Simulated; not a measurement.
Results of a calculation; reference values are marked as such.
Isoelectronic series with 75 electrons, each ion in its NIST ground configuration. Level of theory: scalar-relativistic Kohn-Sham, PBE, spin-unpolarised, spherical densities, finite nucleus; Fermi nuclear charge, rms radius of each element as measured or else 0.836 A^(1/3) + 0.57 fm (a radial shooting solver on a logarithmic mesh with Libxc functionals). Total energies (hartree) and mean radii <r> (bohr) (* marks an orbital that is empty in some or all of the ions):

ion        configuration  E (hartree)      5d     6s*      4f
Re     [Xe] 4f14 5d5 6s2  -16689.4328   1.932   3.072  0.5805
Bi8+       [Xe] 4f14 5d7  -21506.9582   1.113   1.706  0.4392
Pa16+      [Xe] 4f14 5d7  -27112.0671  0.8365   1.245  0.3594
Es24+      [Xe] 4f14 5d7  -33584.2597  0.6813  0.9904  0.3061
Bh32+      [Xe] 4f14 5d7  -41038.6378  0.5778  0.8213  0.2673

5d drops below 6s between Re and Bi8+.

Run times: 5 timed runs behind this took 0.14 to 0.16 s of wall time each (median 0.15 s), on one thread (processor not recorded).
